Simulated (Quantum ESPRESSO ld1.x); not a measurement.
Species: Np II. Configuration: [Rn] 5f(up 3.5, down 0.5) 6d(up 0.5, down 0.5) 7s(up 0.5, down 0.5) (fractional occupations, a model configuration). All-electron calculation, non-relativistic Kohn-Sham, LDA (Slater exchange, Perdew-Zunger correlation), spin-polarised, spherical densities, point nucleus; relativity is left out, which matters for an element this heavy. Program: ld1.x of Quantum ESPRESSO 7.5.

Normalised radial functions P(r) = r R(r), r in bohr:

r            6p up    6d up
0.0007432   0.0004   0.0000
0.001023    0.0008   0.0000
0.001409    0.0015   0.0000
0.001956    0.0029   0.0000
0.002694    0.0053   0.0001
0.00371     0.0095   0.0002
0.00511     0.0169   0.0004
0.007037    0.0292   0.0010
0.009691    0.0486   0.0023
0.01335     0.0770   0.0054
0.01838     0.1131   0.0120
0.02551     0.1486   0.0258
0.03513     0.1593   0.0502
0.04838     0.1125   0.0870
0.06663    -0.0123   0.1276
0.09176    -0.1691   0.1422
0.1264     -0.2158   0.0856
0.174      -0.0263  -0.0546
0.2396      0.2615  -0.1879
0.3327      0.2436  -0.1472
0.4581     -0.1834   0.0964
0.6309     -0.4667   0.3043
0.8688     -0.1025   0.1987
1.196       0.5749  -0.1878
1.648       0.8751  -0.5552
2.269       0.6550  -0.6719
3.125       0.2888  -0.5420
4.338       0.0702  -0.3071
5.974       0.0088  -0.1179
8.227       0.0004  -0.0261
11.33       0.0000  -0.0027

6p up: eigenvalue -29.041 eV, 4 radial nodes at r = 0.0650, 0.179, 0.406, 0.913 bohr, <r> = 1.85 bohr, 90 % of the charge inside 2.67 bohr. 6d up: eigenvalue -9.450 eV, 3 radial nodes at r = 0.156, 0.410, 1.04 bohr, <r> = 2.73 bohr, 90 % of the charge inside 4.16 bohr.

Cost: the calculation behind this took 0.74 s of wall time on one thread (processor not recorded).
